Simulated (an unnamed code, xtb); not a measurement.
One start, two levels: Cl2H4OSi2 (intended: SMILES O[Si]([SiH3])(Cl)Cl), force-field geometry of the drawing.

```xyz
9

O     -0.0416    -2.0587     0.1920
Si     0.1692    -0.4645     0.7922
Si    -0.3651     1.0111    -0.7970
Cl     2.1656    -0.1845     1.3588
Cl    -1.0737    -0.1751     2.4516
H      0.5898    -2.1267    -0.5680
H      0.5070     0.8073    -1.9629
H     -0.1826     2.3741    -0.2765
H     -1.7684     0.8170    -1.1902
```
Charge 0, spin multiplicity 1.

With GFN2-xTB (xtb 6.7.1) the first stationary point (minimum) lies 10.5 kcal/mol below the start; the intended bonds are there; point group C1.

Q: What does PBE0/def2-TZVP, restricted as run in the unnamed code give from the same start?

A: The same connectivity: the first stationary point (minimum) lies 7.94 kcal/mol below the start; the intended bonds are there; point group Cs.
Bond lengths (Å): O1–Si2 1.628, O1–H6 0.960, Si2–Si3 2.331, Si2–Cl4 2.057, Si2–Cl5 2.057, Si3–H7 1.485, Si3–H8 1.485, Si3–H9 1.485; angles (°): Si2–O1–H6 119.1, O1–Si2–Si3 108.9, O1–Si2–Cl4 110.0, O1–Si2–Cl5 110.1, Si3–Si2–Cl4 110.8, Si3–Si2–Cl5 110.8, Cl4–Si2–Cl5 106.2, Si2–Si3–H7 109.4, Si2–Si3–H8 108.2, Si2–Si3–H9 109.3, H7–Si3–H8 109.9, H7–Si3–H9 110.1, H8–Si3–H9 109.9.  Bonds are judged by distance (1.2 times the sum of covalent radii, 1.32 for bridging hydrogen, 1.5 where pieces are held stiffly; atoms across a flat four-ring of two O, N, S or halogen bridges, and doubly bridged s-block atoms, are not joined).
